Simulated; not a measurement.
Program: an electronic-structure code. Geometries: PBE0-D4/def2-TZVP. ΔE: electronic, gas phase. CCSD(T)/CBS adds triple-zeta CCSD(T) − MP2 to the extrapolated MP2 energy (def2 sets, frozen cores). DFT in def2-TZVPP. B3LYP here is the variant with VWN-RPA as its local correlation; programs differ in this. Elements past krypton have def2 core potentials. For Sn outer-core shells are correlated without core-valence functions, which leaves a few kJ/mol of doubt a bond. One conformer a species, not always the lowest.

Consider the redistribution: `[PH2][SnH2][SH]` + `O[SiH2][SiH2]CF` → `O[SiH2][SiH2]P` + `F[CH2][SnH2][SH]`.

| level | ΔE (eV) |
| --- | --- |
| PBE-D4 | 0.22 |
| PBE0-D4 | 0.24 |
| ωB97X-V | 0.23 |
| PBE0 | 0.25 |
| B3LYP | 0.28 |
| MP2/def2-TZVPP | 0.23 |
| MP2/def2-QZVPP | 0.24 |
| MP2/CBS(def2) | 0.25 |

(1) What does CCSD(T)/CBS give? (An estimate is asked.)

Largest T1 diagnostic among the species: 0.013.

## Answers

(1) The program gave: +0.24 eV. The listed levels differ from it by -0.02, 0.00, -0.01, 0.01, 0.04, -0.01, 0.00, 0.01 eV.

In def2-TZVPP, CCSD(T) changes the Hartree–Fock value by −0.10 eV (the triples alone add −0.01 eV) and MP2 changes it by −0.09 eV.

CCSD(T)/CBS has its own doubt, a few kJ/mol and more with outer-core shells, so smaller differences from it don't rank the levels.

Wall-clock times of runs on species here (8 to 12 atoms): PBE-D4/def2-TZVPP single point (4 runs), 0.95 to 3.1 s each; PBE0-D4/def2-TZVP vibrational analysis (2 runs), 1.8 to 1.9 min each. They ran on 2 to 4 threads of various AMD EPYC and Arm Neoverse processors. The hosts were shared, so the times are rough. The program was a development build.
